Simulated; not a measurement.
`FC[CH](Cl)[GeH3]` + H₂O → `O[CH](Cl)[GeH3]` + `CF`  (formal hydrolysis of a C–C bond)

Computed with an electronic-structure code on PBE0-D4/def2-TZVP structures; ΔE is electronic, products minus reactants. CCSD(T)/CBS adds triple-zeta CCSD(T) − MP2 to the extrapolated MP2 energy (def2 sets, frozen cores). This one scheme is used for every species. Functionals use def2-TZVPP. B3LYP here is the variant with VWN-RPA as its local correlation; programs differ in this. For Ge outer-core shells are correlated without core-valence functions, which leaves a few kJ/mol of doubt a bond. Scalar relativity is left out up to krypton. Each species was taken in one conformer, which may not be the lowest.

`FC[CH](Cl)[GeH3]`:

```xyz
11

F     0.444   -2.237    1.258
C     0.675   -0.968    0.769
C    -0.482   -0.482   -0.052
Cl   -0.678   -1.466   -1.532
Ge   -0.278    1.412   -0.592
H     1.595   -0.997    0.178
H     0.815   -0.303    1.629
H    -1.408   -0.594    0.515
H    -0.173    2.287    0.670
H     1.000    1.543   -1.430
H    -1.510    1.805   -1.413
```

H₂O:

Z-matrix (Å, degrees):
```
O
H 1 0.960
H 1 0.960 2 105.1
```

`O[CH](Cl)[GeH3]`:

```xyz
9

O     0.482   -1.501   -0.530
C    -0.364   -0.414   -0.492
Cl   -0.404    0.463   -2.086
Ge    0.275    0.847    0.895
H     0.140   -2.154   -1.152
H    -1.407   -0.697   -0.332
H    -0.695    2.034    0.940
H     1.685    1.302    0.508
H     0.287    0.120    2.249
```

`CF`:

```xyz
5

C     0.021    0.052    0.024
F    -0.447   -1.127   -0.511
H     1.076    0.168   -0.235
H    -0.094    0.022    1.110
H    -0.556    0.884   -0.388
```

```tsv
level	ΔE (kJ/mol)	difference from CCSD(T)/CBS
PBE-D4	45.4	-14.4
r2SCAN-D4	47.4	-12.4
PBE0-D4	50.5	-9.3
B3LYP-D4	44.2	-15.6
ωB97X-V	48.9	-10.9
ωB97M-V	51.5	-8.3
B2PLYP	46.8	-13.0
r2SCAN	46.3	-13.5
HF/def2-TZVPP	40.4	-19.4
MP2/def2-TZVPP	62.3	2.5
SCS-MP2/def2-TZVPP	55.7	-4.1
CCSD(T)/def2-TZVPP	55.9	-3.9
HF/def2-QZVPP	40.5	-19.3
SCS-MP2/def2-QZVPP	57.9	-1.9
MP2/CBS(def2)	66.2	6.4
CCSD/CBS(def2)	59.2	-0.6
CCSD(T)/CBS	59.8	0
```

Largest T1 diagnostic among the species: 0.011.

The D4 term adds +5.8 kJ/mol with B3LYP and +3.3 kJ/mol with PBE0; it sums over pairs of atoms, weighted by their polarisabilities, and B3LYP, whose exchange is more repulsive, gets the larger term. In def2-TZVPP, CCSD(T) changes the Hartree–Fock value by +15.5 kJ/mol (the triples alone add +0.6 kJ/mol) and MP2 changes it by +21.9 kJ/mol. From PBE to PBE0 (25 % exact exchange), in def2-TZVPP and without D4, ΔE moves by +5.5 kJ/mol.

CCSD(T)/CBS has its own doubt, a few kJ/mol and more with outer-core shells, so smaller differences from it don't rank the levels.

Wall times of runs on species here (3 to 11 atoms): PBE-D4/def2-TZVPP single point (4 runs), 0.25 to 4.8 s each on 2 to 4 threads; B3LYP-D4/def2-TZVPP single point (4 runs), 0.25 to 11 s each on 2 to 4 threads; CCSD(T)/def2-TZVPP single point (4 runs), 0.3 s to 2 min each on 2 to 4 threads, plus one NVIDIA H100 GPU for one of the runs; wB97M-V/def2-TZVPP single point (4 runs), 0.55 to 21 s each on 2 to 4 threads; CCSD(T)/def2-QZVPP single point (2 runs), 1.4 to 16 s each on 2 threads; PBE0-D4/def2-TZVP relaxation (4 runs), 0.8 to 24 s each on 2 to 4 threads, plus one NVIDIA H100 GPU for one of the runs. They ran on AMD EPYC 7R13 or Arm Neoverse V2 (where recorded). Some hosts and some GPUs were shared with other jobs. The program was a development build.
